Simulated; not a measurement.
`[CH3][AlH][SiH2]F` + `CBO` → `CBO[SiH2]F` + `[CH3][AlH2]`  (cleavage of the Si–Al bond)

Calculated with an electronic-structure code (gas phase, PBE0-D4/def2-TZVP geometries, no zero-point term in ΔE). CCSD(T)/CBS adds triple-zeta CCSD(T) − MP2 to the extrapolated MP2 energy (def2 sets, frozen cores). This one scheme is used for every species. DFT in def2-TZVPP. B3LYP here is the variant with VWN-RPA as its local correlation; programs differ in this. One conformer a species, not always the lowest.

`[CH3][AlH][SiH2]F`:

```xyz
10

C     1.517    0.460    1.096
Al   -0.089    0.904    0.082
Si   -1.378   -0.863   -1.069
F    -0.695   -2.311   -0.847
H     2.238   -0.070    0.464
H     1.273   -0.225    1.915
H     2.013    1.334    1.521
H    -0.625    2.399   -0.039
H    -2.785   -0.974   -0.578
H    -1.470   -0.654   -2.545
```

`CBO`:

Z-matrix (Å, degrees):
```
C
B 1 1.559
H 1 1.096 2 110.2
H 1 1.092 2 113.4 3 122.1
H 1 1.096 2 110.2 3 -115.8
O 2 1.357 1 119.4 3 -122.1
H 2 1.207 1 121.8 3 57.8
H 6 0.960 2 113.1 1 180.0
```

`CBO[SiH2]F`:

Z-matrix (Å, degrees):
```
C
B 1 1.556
H 1 1.096 2 110.0
H 1 1.096 2 109.7 3 -115.1
H 1 1.091 2 113.8 3 122.6
O 2 1.363 1 120.6 3 -123.2
H 2 1.207 1 121.5 3 56.6
Si 6 1.637 2 131.8 1 -177.5
F 8 1.591 6 108.3 2 101.6
H 8 1.479 6 110.8 2 -16.6
H 8 1.475 6 108.1 2 -141.8
```

`[CH3][AlH2]`:

Cartesian coordinates in Å:
```
C 0.515 -0.701 -0.212
Al -0.630 0.815 0.231
H 0.731 -0.766 -1.281
H 1.480 -0.593 0.299
H 0.092 -1.655 0.116
H -0.615 2.130 -0.663
H -1.573 0.770 1.511
```

```tsv
level	ΔE (kJ/mol)	difference from CCSD(T)/CBS
PBE-D4	-83.7	28.8
PBE0-D4	-93.5	19.0
ωB97M-V	-115.9	-3.4
B2PLYP	-115.1	-2.6
r2SCAN	-106.5	6.0
B3LYP	-108.3	4.2
HF/def2-TZVPP	-135.5	-23.0
MP2/def2-TZVPP	-121.4	-8.9
SCS-MP2/def2-TZVPP	-123.2	-10.7
CCSD/def2-TZVPP	-115.2	-2.7
CCSD(T)/def2-TZVPP	-112.5	0.0
MP2/def2-QZVPP	-122.2	-9.7
SCS-MP2/def2-QZVPP	-123.8	-11.3
HF/CBS(def2)	-138.1	-25.6
MP2/CBS(def2)	-121.4	-8.9
CCSD/CBS(def2)	-115.2	-2.7
CCSD(T)/CBS	-112.5	0
```

Largest T1 diagnostic among the species: 0.012.

From PBE to PBE0 (25 % exact exchange), in def2-TZVPP and without D4, ΔE moves by −10.1 kJ/mol. In def2-TZVPP, CCSD(T) changes the Hartree–Fock value by +23.0 kJ/mol (the triples alone add +2.7 kJ/mol) and MP2 changes it by +14.0 kJ/mol.

CCSD(T)/CBS has its own doubt, a few kJ/mol and more with outer-core shells, so smaller differences from it don't rank the levels.

Wall-clock times of runs on species here (7 to 11 atoms): PBE-D4/def2-TZVPP single point (4 runs), 1.3 to 3.2 s each on 2 to 4 threads; B97M-V/def2-TZVPP single point (3 runs), 3.4 to 11 s each on 2 threads; wB97M-V/def2-TZVPP single point (4 runs), 3.9 to 15 s each on 2 to 4 threads; PBE0-D4/def2-TZVP relaxation (4 runs), 4.3 to 43 s each on 2 to 4 threads; PBE0-D4/def2-TZVP vibrational analysis (3 runs), 36 s to 2.4 min each on 2 threads; CCSD(T)/def2-QZVPP single point, 6.2 min on 2 threads. They ran on Arm Neoverse V1 or Arm Neoverse V2 (where recorded). Some hosts were shared, so the times are rough. The program was a development build.
